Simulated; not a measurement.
Values are calculated unless marked as measured or tabulated.
The iridium ion Ir3+, 74 electrons, occupied as [Xe] 4f14 5d4 6d2 (not the ground configuration).

Code: a radial shooting solver on a logarithmic mesh with Libxc functionals. Model: Dirac Kohn-Sham, HCTH/407, spin-unpolarised, spherical densities, point nucleus; open shells fill j = l - 1/2 first.

Energy parts (Ry):
total: -35728.5941
kinetic: 40724.2835
electron-nucleus: -89428.1985
Hartree: 13691.1253
exchange-correlation: -715.8045

Orbitals (lengths in bohr, moments of r in powers of bohr; <r^-3> diverges for s and p1/2; r(90%) holds 90 % of the orbital's charge):
orbital  occ.  eigenvalue (Ry)  <r^-3>       <r^4>  r(90%)      <r>  small-component weight
1s1/2       2        -5589.614       -   4.813e-07  0.0318  0.01744                8.50e-02
2s1/2       2        -980.7779       -  0.00007080   0.114  0.07296                1.94e-02
2p1/2       2        -939.8573       -  0.00004230   0.100  0.06017                1.95e-02
2p3/2       4        -820.2312   18750  0.00006387   0.111  0.06847                1.74e-02
3s1/2       2        -232.2010       -    0.002589   0.279   0.1899                6.45e-03
3p1/2       2        -213.8532       -    0.002267   0.271   0.1800                6.39e-03
3p3/2       4        -187.6366    4316    0.003074   0.292   0.1953                5.80e-03
3d3/2       4        -157.0032   752.0    0.002054   0.265   0.1703                5.69e-03
3d5/2       6        -151.3271   630.1    0.002252   0.271   0.1750                5.53e-03
4s1/2       2        -52.32921       -     0.05919   0.607   0.4229                2.16e-03
4p1/2       2        -44.57889       -     0.06371   0.620   0.4263                2.07e-03
4p3/2       4        -38.36460    1025     0.08601   0.668   0.4600                1.84e-03
4d3/2       4        -25.65256   158.8      0.1054   0.704   0.4710                1.64e-03
4d5/2       6        -24.49611   130.1      0.1156   0.721   0.4822                1.58e-03
5s1/2       2        -10.63819       -       1.587    1.38   0.9681                5.32e-04
4f5/2       6         -8.28067   26.03      0.2422   0.854   0.5274                1.21e-03
5p1/2       2         -8.16208       -       2.220    1.50    1.044                4.57e-04
4f7/2       8         -8.04827   24.77      0.2567   0.867   0.5348                1.18e-03
5p3/2       4         -7.11017   172.0       3.050    1.63    1.131                3.95e-04
5d3/2       4         -3.68132   17.72       8.405    2.10    1.416                2.52e-04
5d5/2       0         -3.55458   14.40       9.277    2.15    1.451                2.41e-04
6s1/2       0         -2.83133       -       45.67    3.21    2.250                1.18e-04
6p1/2       0         -2.20880       -       79.19    3.69    2.579                9.00e-05
6p3/2       0         -2.03911   27.92       103.7    3.94    2.770                7.85e-05
6d3/2       2         -1.28326   2.694       326.8    5.26    3.690                4.79e-05
6d5/2       0         -1.26371   2.260       345.8    5.34    3.744                4.71e-05

The highest occupied level is 6d3/2 at -17.460 eV. The configuration is held as typed, so some empty levels lie below it. Summed over all electrons, <r^2> = 59.83 bohr^2, which gives a Langevin (diamagnetic) susceptibility term of -47.4 x 10^-6 cm^3/mol.

Run time: the calculation behind this needed 0.25 s on one thread (processor not recorded).
